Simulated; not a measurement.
Born–Oppenheimer molecular dynamics of C2H9BO (13 atoms, charge 0, multiplicity 1). It starts from a rough guess of a transition structure, not a stationary point.

Computed with an electronic-structure code, UKS r2SCANh/6-31G*.

- ensemble: NVE (velocity Verlet)
- time step: 0.5 fs
- steps asked: 150
- starting velocities drawn for: 300 K
- seed: 682539

First frame:

```xyz
13
Properties=species:S:1:pos:R:3
B -0.154 0.026 -0.162
H -0.869 0.503 -1.408
C 1.038 1.006 0.224
C -1.164 -0.544 0.922
H -0.349 -0.310 -1.604
O 0.400 -1.268 -1.199
H 0.658 1.944 0.626
H 1.667 0.569 0.998
H 1.685 1.259 -0.615
H -1.700 0.254 1.429
H -0.634 -1.106 1.688
H -1.902 -1.214 0.489
H 1.325 -1.117 -1.389
```

Task: What does the run give?

Result: The run went to its last step.

```yaml
steps_done: 150
time_covered: 75 fs
mean_temperature_over_the_second_half: 530 K
spread_of_the_potential_energy_over_the_second_half: 10.7 meV per atom
mean_potential_energy_of_the_second_half_above_the_start: -25.1 meV per atom
```

The conserved energy stayed within 0.41 meV per atom of its start (net change 0.14 meV per atom), so the integration is sound. The kinetic energy rose, since the run started high on the potential surface and went downhill. It ends in pieces (C2H7B + H2O), so much of that is their flight and rotation, not heat. A run of 0.075 ps of so small a system gives no equilibrium averages. The orbitals stay closed-shell, which can raise the energy where a bond breaks towards radicals; this wasn't checked here.

Task: What happens to the structure?

Result: The planned step would form B1–O6, H2–H5 and break B1–H2, H5–O6. These pairs go: B1–O6 1.75 → 2.54 Å, H2–H5 0.99 → 3.28 Å, B1–H2 1.51 → 1.11 Å, H5–O6 1.28 → 1.02 Å. In the last frame they stand as before the step (other bonds may differ from the relaxed reactants and products). It ends as C2H7B + H2O. Pairs count as bonded within 1.25 times the sum of covalent radii (0.12 Å more for H–H). This is one draw of velocities; another would differ in detail.

Task: How do temperature and energy run in time?

Result: 
| time (fs) | T (K) | potential energy less start (eV) | conserved less start (meV/atom) |
| --- | --- | --- | --- |
| 0.0 | 300 | 0.000 | 0.00 |
| 6.0 | 529 | -0.326 | -0.08 |
| 12.0 | 636 | -0.478 | 0.05 |
| 18.0 | 747 | -0.633 | 0.24 |
| 24.0 | 582 | -0.399 | 0.13 |
| 30.0 | 510 | -0.295 | 0.27 |
| 36.0 | 596 | -0.416 | 0.38 |
| 42.0 | 549 | -0.352 | 0.15 |
| 48.0 | 561 | -0.370 | 0.10 |
| 54.0 | 494 | -0.272 | 0.23 |
| 60.0 | 401 | -0.144 | 0.05 |
| 66.0 | 568 | -0.381 | -0.01 |
| 72.0 | 519 | -0.309 | 0.18 |

Time of the run: 17 min on 2 threads of Arm Neoverse N1, on a shared host, peak memory 0.26 GiB.
